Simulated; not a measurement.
All-electron atom: Bh II in [Rn] 5f12 6d7 7s1 (not the ground configuration).

Calculated with a radial shooting solver on a logarithmic mesh with Libxc functionals: Dirac Kohn-Sham, PBE, spin-unpolarised, spherical densities, point nucleus; open shells fill j = l - 1/2 first.

Energy parts (eV):
part                       energy
total                 -1139680.30
kinetic                1575153.59
electron-nucleus      -3107462.99
Hartree                 410078.55
exchange-correlation    -17449.46

Orbitals (lengths in bohr, moments of r in powers of bohr; r(90%) holds 90 % of the orbital's charge):
orbital,occ.,eigenvalue (eV),r(90%),small-component weight
1s1/2,2,-170187.8,0.0201,1.85e-01
2s1/2,2,-33840.76,0.0703,4.51e-02
2p1/2,2,-32739.22,0.0599,4.52e-02
2p3/2,4,-24319.02,0.0767,3.52e-02
3s1/2,2,-8955.374,0.171,1.58e-02
3p1/2,2,-8464.663,0.164,1.57e-02
3p3/2,4,-6449.187,0.195,1.27e-02
3d3/2,4,-5740.175,0.173,1.26e-02
3d5/2,6,-5378.101,0.181,1.20e-02
4s1/2,2,-2500.892,0.356,6.05e-03
4p1/2,2,-2272.536,0.355,5.93e-03
4p3/2,4,-1708.911,0.412,4.79e-03
4d3/2,4,-1369.117,0.411,4.56e-03
4d5/2,6,-1274.267,0.426,4.32e-03
4f5/2,6,-827.2824,0.412,3.97e-03
4f7/2,8,-799.9325,0.419,3.87e-03
5s1/2,2,-629.7468,0.698,2.22e-03
5p1/2,2,-532.2040,0.719,2.10e-03
5p3/2,4,-376.6335,0.836,1.65e-03
5d3/2,4,-238.6737,0.911,1.42e-03
5d5/2,6,-216.0423,0.948,1.32e-03
6s1/2,2,-113.1439,1.46,6.22e-04
6p1/2,2,-80.3573,1.60,5.29e-04
5f5/2,6,-56.7686,1.21,8.98e-04
5f7/2,6,-52.4368,1.24,8.62e-04
6p3/2,4,-50.4139,1.95,3.61e-04
6d3/2,4,-15.2293,2.84,1.87e-04
7s1/2,1,-15.0718,3.82,9.25e-05
6d5/2,3,-13.0653,3.07,1.61e-04

The highest occupied level is 6d5/2 at -13.065 eV. Summed over all electrons, <r^2> = 71.39 bohr^2, which gives a Langevin (diamagnetic) susceptibility term of -56.5 x 10^-6 cm^3/mol.

The run behind this took 0.3 s of wall time on one thread (processor not recorded).
